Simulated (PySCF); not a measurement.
Structure from NMR data

The spectra below were simulated for a compound C5H7FO.

1H NMR (600 MHz, computed): δ 5.43 (m, 1H), 5.12 (ddq, J = 3.0, 1.8, 1.5 Hz, 1H), 4.46 (dd, J = 32.0, 13.5 Hz, 1H), 4.06 (ddd, J = 44.8, 13.5, 7.3 Hz, 1H), 1.90 (dt, J = 7.4, 1.3 Hz, 3H).

13C{1H} NMR (computed): δ 171.7 (C, d, J = 9.7 Hz), 100.0 (CH, d, J = 18.1 Hz), 95.0 (CH, d, J = 244.3 Hz), 78.9 (CH2, d, J = 24.9 Hz), 16.0 (CH3).

PySCF 2.14.0 with density-fitted response routines calculation with B3LYP/pcJ-1 coupling constants (spin–dipole term only in couplings to heteroatoms), geometry: PBE0-D3(BJ)/def2-SVP and shieldings: GIAO PBE0/pcSseg-1; no relativistic terms, equivalent nuclei averaged, no solvent, a single conformation.

Shifts are taken against calculated references (same method and geometry level): TMS for 1H, 13C.

Q: Propose a structure and justify it.

A: 
- The formula gives 2 degrees of unsaturation (1 ring in the answer).
- 5 carbon signals for 5 carbons: no two carbons are equivalent.
- Carbon types of the structure: 1 × C, 2 × CH, 1 × CH2, 1 × CH3, which accounts for all hydrogens.
- δC 171.7: alkene carbon bearing oxygen; an sp2 carbon further deshielded by the attached heteroatom.
- δC 100.0: β carbon of an enol-ether or enamine type C=C; the O or N lone pair pushes π density onto this β carbon and shields it.
- δC 95.0: allylic sp3 CH bonded to F; the inductive effect lowers its shielding.
- δC 78.9: sp3 CH2 bonded to O; the inductive effect lowers its shielding.
- δC 16.0: allylic methyl carbon; saturated and bonded to C and H only.
- δH 5.12: hydrogen on a β carbon of an enol-ether or enamine type C=C; attached to an sp2 carbon and in the plane of the double bond.
- δH 1.90: hydrogen on an allylic methyl carbon; allylic position.
- The protons at 4.06 and 4.46 share a coupling of 13.5 Hz (geminal).

Structure: `[C@H]1(F)C=C(C)OC1`.

This is the structure that produced the data.

C–F couplings over four or more bonds (about 3 Hz to the para carbon of a fluoroarene) are left out. Common functionals overestimate the size of one-bond C–F couplings by tens of Hz; these are unscaled. Splittings below 1 Hz are ignored in the labels, and close J values are merged. Unscaled 3J(H,H) at this level run about 10 % above measured values. Shifts are as computed. Against solution values, carbons near 30 ppm lie about +2 ppm off and those near 130 ppm about +5 ppm. Of 1211 compounds with measured shifts, 218 miss one by over three times the rms of a fit or turn the order of signals round; such compounds aren't used in these exercises.

Wall-clock times with 14 atoms in the input: PBE0/pcSseg-1 NMR shielding, 16 s; B3LYP/pcJ-1 indirect spin-spin coupling, 49 s. They ran on one thread (processor not recorded). The times give a sense of scale, and aren't a controlled comparison.
